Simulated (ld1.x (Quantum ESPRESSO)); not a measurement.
## protactinium: ultrasoft pseudisation with LDA (PZ), scalar-relativistic reference atom.

Input for ld1.x (Quantum ESPRESSO) 7.5:

```
&input
   title='Pa', zed=91., rel=1, dft='PZ', iswitch=3,
   config='[Rn] 5f2 6d1 7s1 7p1',
   nld=4, rlderiv=4.40, eminld=-5.0, emaxld=5.0, deld=0.02
 /
 &inputp
   pseudotype=3, tm=.true., lloc=-2, rcloc=2.95,
   nlcc=.true., rcore=0.95,
   file_pseudopw='Pa.UPF', file_wfcaegen='ae.wfc', file_wfcncgen='nc.wfc', file_beta='beta', file_chi='chi', file_wfcusgen='us.wfc'
 /
8
6S  1  0   2.00   0.00  2.00  2.40  0.0
7S  2  0   1.00   0.00  2.00  2.40  0.0
6P  2  1   6.00   0.00  2.40  2.95  0.0
7P  3  1   1.00   0.00  2.40  2.95  0.0
6D  3  2   1.00   0.00  3.10  4.05  0.0
6D  3  2   0.00   4.35  3.10  4.05  0.0
5F  4  3   2.00   0.00  1.10  1.30  0.0
5F  4  3   0.00   2.25  1.10  1.30  0.0
 &test
   configts(1)='5f2 6s2 6p6 6d1 7s1 7p1'
 /
```

Command:

```bash
ld1.x < Pa.in > Pa.out
```

Resulting log (shortened: banner, matrices, multipoles, cross overlaps and the repeated all-electron block are left out):

```
[... start of the log left out ...]

      Wfc   5F  rcut= 1.093  Using Troullier-Martins method
      Wfc-us  5F rcutus= 1.302  Estimated cut-off energy=    90.84 Ry

      Wfc   5F  rcut= 1.093  Using Troullier-Martins method
      Wfc-us  5F rcutus= 1.302  Estimated cut-off energy=    99.54 Ry

     ------------------- End of pseudopotential generation -------------------

     Computing logarithmic derivative in   4.40575

       Warning: n=1, l=0 expected 0 nodes, found 1
       Setting wfc to zero for this iteration
       (This warning will only be printed once per wavefunction)

       Warning: n=3, l=1 expected 1 nodes, found 0
       Setting wfc to zero for this iteration
       (This warning will only be printed once per wavefunction)

       Warning: n=4, l=3 expected 0 nodes, found 1
       Setting wfc to zero for this iteration
       (This warning will only be printed once per wavefunction)

       Warning: n=2, l=1 expected 0 nodes, found 1
       Setting wfc to zero for this iteration
       (This warning will only be printed once per wavefunction)

     [... 2 repeated lines left out ...]
       (This warning will only be printed once per wavefunction)

 %%%%%%%%%%%%%%%%%%%%%%%%%%%%%%%%%%%%%%%%%%%%%%%%%%%%%%%%%%%%%%%%%%%%%%%%%%%%%%
     Error in routine run_pseudo (1):
     Errors in PS-KS equation
 %%%%%%%%%%%%%%%%%%%%%%%%%%%%%%%%%%%%%%%%%%%%%%%%%%%%%%%%%%%%%%%%%%%%%%%%%%%%%%

     stopping ...
```

The run stopped because the pseudo-atom solver did not find the valence states with the expected number of nodes, which is the usual sign of a ghost state.

The run took about 1.1 s on one core of a shared server CPU.
